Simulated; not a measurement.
Consider the substitution at a C–O bond: `[NH2][Zn][O]CF` + `O=CO` → `O=COCF` + `[NH2][Zn][OH]`.

Isolated molecules relaxed with PBE0-D4/def2-TZVP; ΔE leaves out vibrations. CBS: MP2 limit from def2 TZ/QZ plus the TZ coupled-cluster correction, frozen cores. This one scheme is used for every species. DFT in def2-TZVPP. B3LYP here is the variant with VWN-RPA as its local correlation; programs differ in this. Scalar relativity is left out up to krypton. Each species was taken in one conformer, which may not be the lowest.

```
             level  ΔE (eV)
          B3LYP-D4     0.26
             B3LYP     0.25
SCS-MP2/def2-TZVPP     0.23
     HF/def2-QZVPP     0.34
```

Q: What does CCSD(T)/CBS give? (Best estimate.)

A: Computed: +0.23 eV. The listed levels differ from it by 0.03, 0.02, 0.00, 0.11 eV.

Largest T1 diagnostic among the species: 0.017.

In def2-TZVPP, CCSD(T) changes the Hartree–Fock value by −0.10 eV (the triples alone add −0.01 eV) and MP2 changes it by −0.14 eV.

CCSD(T)/CBS has its own doubt, a few kJ/mol, so smaller differences from it don't rank the levels.

Wall-clock times of runs on species here: CCSD(T)/def2-QZVPP single point (2 runs), 16 s to 8 min each. They ran on 2 threads of AMD EPYC or AMD EPYC 7R13, plus one NVIDIA H100 GPU for one of the runs. Shared hosts and GPUs; development build.
